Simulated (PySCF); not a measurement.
**Extrapolating along a basis family**

System: C3HCl2F (SMILES FC(Cl)=C=CCl), singlet, at a GFN2-xTB geometry. Level: DF-PBE0/cc-pV(D+d)Z (PySCF). Sums are taken with unrounded values, so a last digit can differ.

Here is a job for PySCF.
```python
from pyscf import gto, scf, dft

mol = gto.Mole()
mol.atom = '''
    F    -1.823721   -1.324906   -0.101471
    C    -0.911251   -0.420894   -0.475112
    Cl   -1.547867    0.739518   -1.582125
    C     0.329242   -0.460658   -0.092334
    C     1.556263   -0.410776    0.326237
    Cl    2.029946    0.472383    1.730371
    H     2.372615   -0.924202   -0.159687
'''
mol.basis = 'cc-pv(d+d)z'
mol.charge = 0
mol.spin = 0
mol.verbose = 4
mol.max_memory = 1800
mol.build()

mf = dft.RKS(mol)
mf.xc = 'pbe0'
mf = mf.density_fit(auxbasis='def2-universal-jkfit')
mf.kernel()
```

The same job in three bases:

```tsv
basis	X	SCF energy (Eh)
cc-pV(D+d)Z	2	-1134.572066
cc-pV(T+d)Z	3	-1134.667186
cc-pV(Q+d)Z	4	-1134.691460
```

Question: Estimate the basis-set limit.

Answer: For E(X) = E∞ + A exp(-bX) three points give E∞ = E3 - (E3 - E2)²/(E1 + E3 - 2 E2) = -1134.691460 - (-0.024273)²/(0.070847) = -1134.69978 Eh, so the largest basis still lies 8.3 mEh above this estimate. The second step gains 0.26 of the first. The exponential form is used since the steps shrink steadily here. These limits are estimates from the fitted forms, not computed values.
